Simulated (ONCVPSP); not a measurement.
## Pseudopotential generation for calcium: ONCV, PBE, scalar-relativistic.

The input file (ONCVPSP 4.0.1):

```
# ATOM AND REFERENCE CONFIGURATION
# atsym  z   nc   nv     iexc    psfile
  Ca 20.00    3    3        4      upf
#
#   n    l    f
    1    0    2.00
    2    0    2.00
    2    1    6.00
    3    0    2.00
    3    1    6.00
    4    0    2.00
#
# PSEUDOPOTENTIAL AND OPTIMIZATION
# lmax
    2
#
#   l,   rc,      ep,       ncon, nbas, qcut
    0    2.20    0.00    3    6    5.60
    1    1.20    0.00    4    8    8.30
    2    1.75    0.43    4    9    5.80
#
# LOCAL POTENTIAL
# lloc, lpopt,  rc(5),   dvloc0
    4    5    1.20    0.00
#
# VANDERBILT-KLEINMAN-BYLANDER PROJECTORs
# l, nproj, debl
    0    2    2.40
    1    2    4.00
    2    2    3.40
#
# MODEL CORE CHARGE
# icmod, fcfact, rcfact
    3    4.50    1.80
#
# LOG DERIVATIVE ANALYSIS
# epsh1, epsh2, depsh
   -3.00    5.00    0.02
#
# OUTPUT GRID
# rlmax, drl
    6.00    0.01
#
# TEST CONFIGURATIONS
# ncnf
    4
# nvcnf
#   n    l    f
    3
    3    0    2.00
    3    1    6.00
    4    0    1.00
#
    3
    3    0    2.00
    3    1    6.00
    4    0    0.00
#
    3
    3    0    2.00
    3    1    6.00
    4    0    1.50
#
    4
    3    0    2.00
    3    1    6.00
    4    0    1.00
    4    1    1.00
#
```

Command:

```bash
oncvpsp.x < Ca.dat > Ca.out
```

Resulting log (shortened: citation, most of the input echo, consistency checks and plot data are left out):

```
ONCVPSP  (Optimized Norm-Conservinng Vanderbilt PSeudopotential)
scalar-relativistic version 4.0.1

#   n    l    f        energy (Ha)
    1    0    2.00    -1.4513812E+02
    2    0    2.00    -1.5227844E+01
    2    1    6.00    -1.2301412E+01
    3    0    2.00    -1.7305906E+00
    3    1    6.00    -1.0292782E+00
    4    0    2.00    -1.3841232E-01

Reference configufation results
  iterations    22
  all-electron total energy (Ha)   -6.80325146D+02

Begin loop to  construct optimized pseudo wave functions
and semi-local pseudopoentials for all angular momenta

Calculating optimized projector #   1

 for l=   0

    Fraction of norm inside rc  0.977272
    Optimizing pswf for qcut=   5.61 a_B^-1,  ecut=  15.73 Ha
    Residual kinetic energy error=  3.79D-07 Ha

    Energy error per electron        Cutoff
         Ha          eV             Ha
         0.01000     0.27211        4.17
         0.00100     0.02721        5.57
         0.00010     0.00272        7.31
         0.00001     0.00027       11.58

Calculating optimized projector #   2

 for l=   0

    Fraction of norm inside rc  0.075907
    Optimizing pswf for qcut=   5.61 a_B^-1,  ecut=  15.73 Ha
    Residual kinetic energy error=  1.33D-07 Ha

    Energy error per electron        Cutoff
         Ha          eV             Ha
         0.01000     0.27211        2.99
         0.00100     0.02721        4.60
         0.00010     0.00272        8.90
         0.00001     0.00027       12.27

   Wellstate for l =  1  n =  5
     eigenvalue =   2.9707
     asymptotic potential =   3.4707
     half-point radius =  2.7186

Calculating optimized projector #   1

 for l=   1

    Fraction of norm inside rc  0.499798
    Optimizing pswf for qcut=   8.30 a_B^-1,  ecut=  34.46 Ha
    Residual kinetic energy error=  6.77D-05 Ha

    Energy error per electron        Cutoff
         Ha          eV             Ha
         0.01000     0.27211       10.31
         0.00100     0.02721       23.53
         0.00010     0.00272       33.17
         0.00001     0.00027      116.03

Calculating optimized projector #   2

 for l=   1

    Fraction of norm inside rc  0.069352
    Optimizing pswf for qcut=   8.30 a_B^-1,  ecut=  34.46 Ha
    Residual kinetic energy error=  8.15D-05 Ha

    Energy error per electron        Cutoff
         Ha          eV             Ha
         0.01000     0.27211       11.33
         0.00100     0.02721       21.27
         0.00010     0.00272       33.83
         0.00001     0.00027       61.72

WARNING wellstate: localized bound state found for n= 3 l= 2
WARNING this state with energy -0.07153622
WARNING will be used for the first projector

   Wellstate for l =  2  n =  6
     eigenvalue =   3.3285
     asymptotic potential =   3.8285
     half-point radius =  3.9008

Calculating optimized projector #   1

 for l=   2

    Fraction of norm inside rc  0.426599
    Optimizing pswf for qcut=   5.79 a_B^-1,  ecut=  16.77 Ha
    Residual kinetic energy error=  3.67D-03 Ha

    Energy error per electron        Cutoff
         Ha          eV             Ha
         0.01000     0.27211       14.74
         0.00100     0.02721       40.53
         0.00010     0.00272       98.07
         0.00001     0.00027      124.22

Calculating optimized projector #   2

 for l=   2

    Fraction of norm inside rc  0.122907
    Optimizing pswf for qcut=   5.79 a_B^-1,  ecut=  16.77 Ha
    Residual kinetic energy error=  5.76D-02 Ha

    Energy error per electron        Cutoff
         Ha          eV             Ha
         0.01000     0.27211       30.36
         0.00100     0.02721      113.63
         0.00010     0.00272      130.83
         0.00001     0.00027      163.33

Construct Vanderbilt / Kleinmman-Bylander projectors

B matrix Hermiticity error, ll=   0
   1   2    7.3437E-05

  Orthonormal projector coefficients  5.6000E+00  8.2483E-01

B matrix Hermiticity error, ll=   1
   1   2   -3.4927E-04

  Orthonormal projector coefficients  4.4557E+00  6.5423E-01

B matrix Hermiticity error, ll=   2
   1   2    8.1036E-05

  Orthonormal projector coefficients -6.7526E+00 -2.2408E+00

Model core correction analysis
  based on d2Exc/dn_idn_j

d2excae - all-electron derivatives

   -4.043972D-02   -3.647716D-02   -2.250358D-03
   -3.647762D-02   -3.441336D-02   -2.892938D-03
   -2.249775D-03   -2.892103D-03   -2.950312D-02

d2excps - pseudofunction derivatives with no core correction

   -4.823214D-02   -3.726431D-02   -2.971419D-03
   -3.726421D-02   -3.633800D-02   -2.913099D-03
   -2.971816D-03   -2.912278D-03   -2.955784D-02

rms 2nd derivative error    2.722526E-03

rmatch, rhocmatch    0.6182    9.8092

Teter function model core charge with specified parameters

d2excps - pseudofunction derivatives with core correction

   -3.185302D-02   -2.963066D-02   -1.844658D-03
   -2.963030D-02   -3.132872D-02   -2.426906D-03
   -1.843988D-03   -2.426038D-03   -2.947717D-02

rms 2nd derivative error    4.444361E-03

Pseudoatom total energy  -37.386839

Diagnostic tests using Vanderbilt-Kleinman-Bylander pseudopotentials
  1 or more projectors used as specified by nproj input data

   l    rcore       rmatch      e in        delta e   norm test  slope test

   0   2.2105243   2.2776406  -1.7305906   0.0000012   1.0000920   1.0000810
   0   2.2105243   2.2776406  -0.1384123   0.0000017   1.0000207   1.0000025

   1   1.2008846   1.2373460  -1.0292782  -0.0000114   1.0000770   1.0001161
   1   1.2008846   1.2373460   2.9707218   0.0000155   1.0003418   1.0003418

   2   1.7505481   1.8036985  -0.0715362   0.0000014   1.0000200   1.0000149
   2   1.7505481   1.8036985   3.3284638   0.0000649   1.0000958   1.0000958

 Testing for bound ghosts
   n   l    E NL Schr. Eq   E Basis Diag.   E Cutoff

   1   0       -1.730589       -1.730584     26.42
   2   0       -0.138411       -0.111304     26.42

   2   1       -1.029290       -1.023799    209.13

   3   2       -0.071535       -0.053062    144.37

 Testing for highly-localized positive-energy ghosts
       l    <radius>/rc     E Basis Diag.   E Cutoff

Test configuration 0

   n   l     f        eae           eps        diff
   1   0  2.0000 -145.13811875
   2   0  2.0000  -15.22784431
   2   1  6.0000  -12.30141192
   3   0  2.0000   -1.73059058   -1.73058941    1.16D-06
   3   1  6.0000   -1.02927816   -1.02928955   -1.14D-05
   4   0  2.0000   -0.13841232   -0.13841067    1.66D-06

    Total energies and differences
      AE_ref= -6.80325146D+02  AE_tst= -6.80325146D+02  dif=  0.00D+00
      PS_ref= -3.73868393D+01  PS_tst= -3.73868393D+01  dif= -1.85D-13
      PSP excitation error=  1.85D-13

Test configuration 1

   n   l     f        eae           eps        diff
   1   0  2.0000 -145.39686498
   2   0  2.0000  -15.48531520
   2   1  6.0000  -12.55898915
   3   0  2.0000   -1.98421177   -1.98487599   -6.64D-04
   3   1  6.0000   -1.28188040   -1.28197268   -9.23D-05
   4   0  1.0000   -0.32947790   -0.32951319   -3.53D-05

    Total energies and differences
      AE_ref= -6.80325146D+02  AE_tst= -6.80093280D+02  dif=  2.32D-01
      PS_ref= -3.73868393D+01  PS_tst= -3.71549541D+01  dif=  2.32D-01
      PSP excitation error= -1.98D-05

Test configuration 2

   n   l     f        eae           eps        diff
   1   0  2.0000 -145.70978685
   2   0  2.0000  -15.79588576
   2   1  6.0000  -12.86974301
   3   0  2.0000   -2.28713139   -2.28921570   -2.08D-03
   3   1  6.0000   -1.58241450   -1.58279691   -3.82D-04

    Total energies and differences
      AE_ref= -6.80325146D+02  AE_tst= -6.79658898D+02  dif=  6.66D-01
      PS_ref= -3.73868393D+01  PS_tst= -3.67204517D+01  dif=  6.66D-01
      PSP excitation error= -1.40D-04

Test configuration 3

   n   l     f        eae           eps        diff
   1   0  2.0000 -145.26014070
   2   0  2.0000  -15.34936908
   2   1  6.0000  -12.42297836
   3   0  2.0000   -1.85062663   -1.85087913   -2.52D-04
   3   1  6.0000   -1.14892667   -1.14896326   -3.66D-05
   4   0  1.5000   -0.23084974   -0.23085724   -7.49D-06

    Total energies and differences
      AE_ref= -6.80325146D+02  AE_tst= -6.80233136D+02  dif=  9.20D-02
      PS_ref= -3.73868393D+01  PS_tst= -3.72948253D+01  dif=  9.20D-02
      PSP excitation error= -4.63D-06

Test configuration 4

   n   l     f        eae           eps        diff
   1   0  2.0000 -145.18940971
   2   0  2.0000  -15.27906604
   2   1  6.0000  -12.35257124
   3   0  2.0000   -1.78066564   -1.78133073   -6.65D-04
   3   1  6.0000   -1.07865884   -1.07883480   -1.76D-04
   4   0  1.0000   -0.16241184   -0.16243526   -2.34D-05
   4   1  1.0000   -0.07134874   -0.07134799    7.55D-07

    Total energies and differences
      AE_ref= -6.80325146D+02  AE_tst= -6.80236148D+02  dif=  8.90D-02
      PS_ref= -3.73868393D+01  PS_tst= -3.72978310D+01  dif=  8.90D-02
      PSP excitation error= -1.05D-05
```

The run took about 3 s on one core of a shared server CPU.
